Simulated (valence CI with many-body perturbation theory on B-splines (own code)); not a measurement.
Results of a calculation; reference values are marked as such.
# Ladder of approximations for Rf⁷²⁺

Method: valence CI with perturbative core correlation (CI+MBPT): four valence electrons over a frozen Dirac-Fock core [Ar] 3d10, radial functions for each j: 11 s, 11 p, 9 d, 7 f, 5 g, 2 h, 1 i, with the one-electron correlation potential Σ1, the two-electron term Σ2, the three-electron term Σ3, Breit, model QED; selected CI, second order for the rest (own B-spline code, finite nucleus).

The last digits are not significant, and no measured levels were compared; by estimate large intervals hold to a few tenths of a per cent, small ones and those within an open d or f shell to about a per cent.

Each rung adds one term. CI alone is the Dirac-Coulomb CI over the frozen core; QED comes last and gives the full result, which names the levels. Energies are above (4s^2 4p1/2^2) J=0 on the same rung, in eV.

Levels are named by their leading jj configuration (3d3/2^4 stands for four electrons in 3d with j = 3/2), which in mixed levels can hold well under half, so a name can repeat and another be missing. Letters in brackets count levels of one name in rising energy.

| Level | CI alone | + Σ1 | + Σ2 | + Σ3 | + Breit | Full |
| --- | --- | --- | --- | --- | --- | --- |
| (4s^2 4p1/2 4p3/2) J=1 | 616.5 | 617.2 | 617.7 | 617.7 | 611.0 | 611.1 |
| (4s^2 4p1/2 4p3/2) J=2 | 623.2 | 624.0 | 624.4 | 624.4 | 617.5 | 617.6 |
| (4s 4p1/2^2 4p3/2) J=2 | 802.8 | 803.3 | 803.7 | 803.8 | 801.3 | 796.8 |
| (4s 4p1/2^2 4p3/2) J=1 | 826.0 | 826.5 | 826.3 | 826.3 | 823.8 | 819.4 |
| (4s^2 4p1/2 4d3/2) J=2 | 882.5 | 882.7 | 883.0 | 883.1 | 875.7 | 874.5 |
| (4s^2 4p1/2 4d3/2) J=1 | 915.6 | 915.9 | 914.8 | 914.8 | 907.8 | 906.4 |
| (4s^2 4p1/2 4d5/2) J=2 | 1018.8 | 1019.4 | 1018.9 | 1018.9 | 1009.9 | 1008.9 |
| (4s^2 4p1/2 4d5/2) J=3 | 1021.1 | 1021.6 | 1021.3 | 1021.3 | 1012.0 | 1011.0 |
| (4s 4p1/2^2 4d3/2) J=1 | 1070.5 | 1070.5 | 1070.7 | 1070.7 | 1068.2 | 1062.2 |
| (4s 4p1/2^2 4d3/2) J=2 | 1077.6 | 1077.6 | 1077.7 | 1077.7 | 1075.0 | 1069.0 |
| (4s 4p1/2^2 4d5/2) J=3 | 1202.8 | 1203.1 | 1202.8 | 1202.8 | 1198.0 | 1192.3 |
| (4s 4p1/2^2 4d5/2) J=2 | 1216.0 | 1216.3 | 1215.7 | 1215.7 | 1211.2 | 1205.5 |
| (4s^2 4p3/2^2) J=2 | 1244.8 | 1246.2 | 1247.1 | 1247.2 | 1233.8 | 1234.0 |
| (4s^2 4p3/2^2) J=0 | 1259.8 | 1261.2 | 1262.0 | 1262.0 | 1248.8 | 1249.0 |
| (4s^2 4p1/2 4f5/2) J=3 | 1299.5 | 1299.9 | 1299.6 | 1299.5 | 1289.3 | 1287.9 |
| (4s^2 4p1/2 4f5/2) J=2 | 1310.5 | 1311.0 | 1310.5 | 1310.4 | 1300.5 | 1299.1 |
| (4s^2 4p1/2 4f7/2) J=3 | 1344.3 | 1344.9 | 1344.4 | 1344.3 | 1333.2 | 1332.0 |
| (4s^2 4p1/2 4f7/2) J=4 | 1345.1 | 1345.7 | 1345.4 | 1345.3 | 1333.8 | 1332.6 |
| (4s 4p1/2 4p3/2^2) J=2 [a] | 1410.2 | 1411.3 | 1412.6 | 1412.7 | 1403.6 | 1399.2 |
| (4s 4p1/2 4p3/2^2) J=3 | 1425.9 | 1427.1 | 1428.0 | 1428.1 | 1418.7 | 1414.3 |
| (4s 4p1/2 4p3/2^2) J=0 | 1434.1 | 1435.3 | 1436.3 | 1436.3 | 1427.3 | 1423.0 |
| (4s 4p1/2 4p3/2^2) J=1 [a] | 1448.7 | 1449.8 | 1450.1 | 1450.2 | 1441.0 | 1436.6 |
| (4s 4p1/2 4p3/2^2) J=2 [b] | 1449.7 | 1450.9 | 1451.1 | 1451.1 | 1441.7 | 1437.4 |
| (4s 4p1/2 4p3/2^2) J=1 [b] | 1452.9 | 1454.1 | 1454.0 | 1454.0 | 1445.0 | 1440.5 |
| (4s 4p1/2^2 4f5/2) J=2 | 1489.0 | 1489.2 | 1488.6 | 1488.5 | 1483.0 | 1477.0 |
| (4s 4p1/2^2 4f5/2) J=3 | 1491.7 | 1491.9 | 1491.4 | 1491.3 | 1485.6 | 1479.6 |
| (4s^2 4p3/2 4d3/2) J=2 | 1527.0 | 1528.0 | 1527.6 | 1527.6 | 1514.1 | 1512.6 |
| (4s^2 4p3/2 4d3/2) J=3 | 1528.8 | 1529.8 | 1529.7 | 1529.7 | 1515.7 | 1514.5 |
| (4s^2 4p3/2 4d3/2) J=0 | 1529.6 | 1530.6 | 1530.4 | 1530.4 | 1517.0 | 1515.6 |
| (4s^2 4p3/2 4d3/2) J=1 | 1530.1 | 1531.1 | 1530.7 | 1530.8 | 1517.1 | 1515.8 |
| (4s 4p1/2^2 4f7/2) J=4 | 1530.2 | 1530.6 | 1530.1 | 1530.0 | 1523.1 | 1517.2 |

Q: How does the ionisation energy move along the ladder, and which term matters most?

A: CI alone 6111.7, + Σ1 6114.2, + Σ2 6115.0, + Σ3 6114.8, + Breit 6102.4, + QED 6101.4 eV. The largest step is Breit, -12.4 eV. NIST lists 6100 ± 70 eV (theoretical).

Timing: the calculation behind this needed 3.1 min (wall time) on one thread of Arm Neoverse V2. The host was shared with other jobs, which can slow a run.
